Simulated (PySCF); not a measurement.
O2S, triplet, geometry from GFN2-xTB (a higher spin typed on purpose: for a closed-shell molecule this is an excited state); PySCF with M062X/aug-cc-pVDZ, IEF-PCM(n-hexane).

The PySCF input:
```python
from pyscf import gto, scf, dft, solvent

mol = gto.Mole()
mol.atom = '''
    O    -1.271535    0.423255   -0.005644
    S    -0.014197   -0.373744    0.018905
    O     1.299930    0.324234   -0.032166
'''
mol.basis = 'aug-cc-pvdz'
mol.charge = 0
mol.spin = 2
mol.verbose = 4
mol.build()

mf = dft.UKS(mol)
mf.xc = 'm062x'
mf = mf.PCM()
mf.with_solvent.method = 'IEF-PCM'
mf.with_solvent.eps = 1.8819
mf.kernel()
mf.analyze()
```

What does PySCF print? Leave out banner, timings and long lists.


```
PySCF version 2.14.0

[INPUT] verbose = 4
[INPUT] num. atoms = 3
[INPUT] num. electrons = 32
[INPUT] charge = 0
[INPUT] spin (= nelec alpha-beta = 2S) = 2
[INPUT] symmetry False subgroup None
[INPUT] Mole.unit = angstrom
[INPUT] Symbol           X                Y                Z      unit          X                Y                Z       unit  Magmom
[...]
nuclear repulsion = 104.148523122803
number of shells = 24
number of NR pGTOs = 120
number of NR cGTOs = 73
basis = aug-cc-pvdz
ecp = {}

******** <class 'pyscf.solvent._attach_solvent.PCMUKS'> ********
method = PCMUKS
initial guess = minao
damping factor = 0
level_shift factor = 0
DIIS = <class 'pyscf.scf.diis.CDIIS'>
diis_start_cycle = 1
diis_space = 8
diis_damp = 0
SCF conv_tol = 1e-09
SCF conv_tol_grad = None
SCF max_cycles = 50
direct_scf = True
direct_scf_tol = 1e-13
number electrons alpha = 17  beta = 15
XC library pyscf.dft.libxc version 7.1.2
    S. Lehtola, C. Steigemann, M. J. T. Oliveira, and M. A. L. Marques,  SoftwareX 7, 1–5 (2018)
XC functionals = m062x
    Y. Zhao and D. G. Truhlar,  Theor. Chem. Acc. 120, 215 (2008)
    Y. Zhao and D. G. Truhlar,  Theor. Chem. Acc. 120, 215 (2008)
radial grids:
    Treutler-Ahlrichs [JCP 102, 346 (1995); DOI:10.1063/1.469408] (M4) radial grids

becke partition: Becke, JCP 88, 2547 (1988); DOI:10.1063/1.454033
pruning grids: <function nwchem_prune>
grids dens level: 3
symmetrized grids: False
atomic radii adjust function: <function treutler_atomic_radii_adjust>
small_rho_cutoff = 0
******** <class 'pyscf.solvent.pcm.PCM'> (In testing) ********

WARN: PCM is an experimental feature. It is still in testing.
Features and APIs may be changed in the future.

lebedev_order = 29 (302 grids per sphere)
eps = 1.8819
frozen = False
Set gradient conv threshold to 3.16228e-05
tot grids = 47048
PCM E_diel = -4.05936090565326e-05
Solvent Energy = -4.05936090565326e-05
init E= -549.03711481761

PCM E_diel = -0.0085383824620869
Solvent Energy = -0.0085383824620869
cycle= 1 E= -548.310116526477  delta_E= 0.727  |g|= 0.523  |ddm|= 1.48
PCM E_diel = -0.00110647595112844
Solvent Energy = -0.00110647595112844
cycle= 2 E= -548.191179279233  delta_E= 0.119  |g|= 0.778  |ddm|= 0.856
PCM E_diel = -0.0018517862980852
Solvent Energy = -0.0018517862980852
cycle= 3 E= -548.434478508339  delta_E= -0.243  |g|= 0.0372  |ddm|= 0.485
PCM E_diel = -0.00182008559349637
Solvent Energy = -0.00182008559349637
cycle= 4 E= -548.435458618333  delta_E= -0.00098  |g|= 0.0169  |ddm|= 0.0475
PCM E_diel = -0.00178821288021689
Solvent Energy = -0.00178821288021689
cycle= 5 E= -548.435740727435  delta_E= -0.000282  |g|= 0.00519  |ddm|= 0.0235
PCM E_diel = -0.00176793080964569
Solvent Energy = -0.00176793080964569
cycle= 6 E= -548.435804078956  delta_E= -6.34e-05  |g|= 0.00149  |ddm|= 0.0147
PCM E_diel = -0.00176104871041348
Solvent Energy = -0.00176104871041348
cycle= 7 E= -548.435808956484  delta_E= -4.88e-06  |g|= 0.000793  |ddm|= 0.00434
PCM E_diel = -0.00176062651373366
Solvent Energy = -0.00176062651373366
cycle= 8 E= -548.435809317208  delta_E= -3.61e-07  |g|= 0.000535  |ddm|= 0.00101
PCM E_diel = -0.00176026441991202
Solvent Energy = -0.00176026441991202
cycle= 9 E= -548.435809533703  delta_E= -2.16e-07  |g|= 6.42e-05  |ddm|= 0.000785
PCM E_diel = -0.00175986564368671
Solvent Energy = -0.00175986564368671
cycle= 10 E= -548.435809544364  delta_E= -1.07e-08  |g|= 2.14e-05  |ddm|= 0.000171
PCM E_diel = -0.00175991355352892
Solvent Energy = -0.00175991355352892
cycle= 11 E= -548.435809545531  delta_E= -1.17e-09  |g|= 7.7e-06  |ddm|= 5.75e-05
PCM E_diel = -0.00175993849996553
Solvent Energy = -0.00175993849996553
cycle= 12 E= -548.435809545665  delta_E= -1.34e-10  |g|= 5.55e-06  |ddm|= 2.25e-05
PCM E_diel = -0.0017598868607635
Solvent Energy = -0.0017598868607635
Extra cycle  E= -548.435809545711  delta_E= -4.62e-11  |g|= 6.39e-06  |ddm|= 1.25e-05
converged SCF energy = -548.435809545711  <S^2> = 2.0198209  2S+1 = 3.013185
**** SCF Summaries ****
Total Energy =                        -548.435809545710981
Nuclear Repulsion Energy =             104.148523122802629
One-electron Energy =                 -962.004319044518525
Two-electron Energy =                  309.421746262865668
Two-electron Coulomb Energy =          352.156467038231824
DFT Exchange-Correlation Energy =      -42.734720775366171
**** MO energy ****
                             alpha | beta                alpha | beta
[...]
To work with the spin densities directly, `use mulliken_meta_spin()` only printing them here.

 ** Mulliken spin pop alpha/beta on meta-lowdin orthogonal AOs **
 ** Mulliken Spin Density (per AO)  **
spin_pop of  0 O 1s       -0.00000
spin_pop of  0 O 2s       -0.00020
spin_pop of  0 O 3s       -0.00058
spin_pop of  0 O 4s        0.00144
spin_pop of  0 O 2px      -0.00226
spin_pop of  0 O 2py       0.37689
spin_pop of  0 O 2pz       0.22000
spin_pop of  0 O 3px       0.00101
spin_pop of  0 O 3py       0.00073
spin_pop of  0 O 3pz       0.00263
spin_pop of  0 O 4px       0.00011
spin_pop of  0 O 4py       0.00071
spin_pop of  0 O 4pz      -0.00024
spin_pop of  0 O 3dxy      0.00168
spin_pop of  0 O 3dyz     -0.00047
spin_pop of  0 O 3dz^2     0.00032
spin_pop of  0 O 3dxz     -0.00067
spin_pop of  0 O 3dx2-y2   -0.00032
spin_pop of  0 O 4dxy      0.00042
spin_pop of  0 O 4dyz     -0.00018
spin_pop of  0 O 4dz^2     0.00002
spin_pop of  0 O 4dxz     -0.00009
spin_pop of  0 O 4dx2-y2    0.00015
spin_pop of  1 S 1s        0.00000
spin_pop of  1 S 2s        0.00002
spin_pop of  1 S 3s        0.14824
spin_pop of  1 S 4s        0.00681
spin_pop of  1 S 5s        0.00004
spin_pop of  1 S 2px      -0.00000
spin_pop of  1 S 2py       0.00001
spin_pop of  1 S 2pz       0.00002
spin_pop of  1 S 3px      -0.05652
spin_pop of  1 S 3py       0.12584
spin_pop of  1 S 3pz       0.55440
spin_pop of  1 S 4px       0.00021
spin_pop of  1 S 4py       0.00245
spin_pop of  1 S 4pz       0.00307
spin_pop of  1 S 5px       0.00045
spin_pop of  1 S 5py       0.00027
spin_pop of  1 S 5pz       0.00012
spin_pop of  1 S 3dxy     -0.00323
spin_pop of  1 S 3dyz      0.00708
spin_pop of  1 S 3dz^2     0.00277
spin_pop of  1 S 3dxz     -0.00895
spin_pop of  1 S 3dx2-y2    0.01209
spin_pop of  1 S 4dxy      0.00012
spin_pop of  1 S 4dyz      0.00095
spin_pop of  1 S 4dz^2     0.00008
spin_pop of  1 S 4dxz      0.00082
spin_pop of  1 S 4dx2-y2    0.00070
spin_pop of  2 O 1s       -0.00000
spin_pop of  2 O 2s       -0.00020
spin_pop of  2 O 3s       -0.00058
spin_pop of  2 O 4s        0.00144
spin_pop of  2 O 2px       0.00403
spin_pop of  2 O 2py       0.37051
spin_pop of  2 O 2pz       0.22003
spin_pop of  2 O 3px       0.00092
spin_pop of  2 O 3py       0.00082
spin_pop of  2 O 3pz       0.00263
spin_pop of  2 O 4px       0.00021
spin_pop of  2 O 4py       0.00061
spin_pop of  2 O 4pz      -0.00024
spin_pop of  2 O 3dxy      0.00177
spin_pop of  2 O 3dyz     -0.00037
spin_pop of  2 O 3dz^2     0.00031
spin_pop of  2 O 3dxz     -0.00075
spin_pop of  2 O 3dx2-y2   -0.00042
spin_pop of  2 O 4dxy      0.00049
spin_pop of  2 O 4dyz     -0.00014
spin_pop of  2 O 4dz^2     0.00002
spin_pop of  2 O 4dxz     -0.00012
spin_pop of  2 O 4dx2-y2    0.00008
 ** Mulliken Spin Density (per atom)  **
spin density of  0 O =      0.60109
spin density of  1 S =      0.79788
spin density of  2 O =      0.60103
 ** Mulliken pop alpha/beta on meta-lowdin orthogonal AOs **
 ** Mulliken pop       alpha | beta **
In total            17.00000 | 15.00000
 ** Mulliken atomic charges   ( Nelec_alpha | Nelec_beta ) **
charge of  0O =     -0.58275  (     4.59192      3.99083 )
charge of  1S =      1.16552  (     7.81618      7.01830 )
charge of  2O =     -0.58278  (     4.59191      3.99087 )
Dipole moment(X, Y, Z, Debye): -0.05971, -1.56783,  0.07890
```
